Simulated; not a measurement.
`CN(C)[Si]N` + `CBOC` → `CO[Si]N` + `CBN(C)C`  (redistribution)

Program: an electronic-structure code. Geometries: PBE0-D4/def2-TZVP. ΔE: electronic, gas phase. CCSD(T)/CBS adds triple-zeta CCSD(T) − MP2 to the extrapolated MP2 energy (def2 sets, frozen cores). DFT in def2-TZVPP. One conformer a species, not always the lowest.

```
      level  ΔE (eV)
LDA (SPW92)    -0.38
    ωB97M-V    -0.39
```

Question: What does CCSD(T)/CBS give? (Best estimate.)

Answer: the program gave: -0.39 eV. The listed levels differ from it by 0.01, 0.00 eV.

Largest T1 diagnostic among the species: 0.013.

At CCSD(T), def2-SVP lies +0.09 eV from the extrapolated value and def2-TZVPP +0.01 eV. Leaving LDA and LC-ωPBE aside and taking each functional with its dispersion term where it has one, the values, not all of them listed here, spread over 0.06 eV, from ωB97M-V to revPBE-D4.

CCSD(T)/CBS has its own doubt, a few kJ/mol and more with outer-core shells, so smaller differences from it don't rank the levels.

Wall times of runs on species here: PBE0-D4/def2-TZVP vibrational analysis (4 runs), 50 s to 3.4 min each. They ran on 2 to 4 threads of Arm Neoverse V1 or Arm Neoverse V2 (where recorded), plus one NVIDIA H100 GPU for one of the runs. Some shared hosts and GPUs; development build.
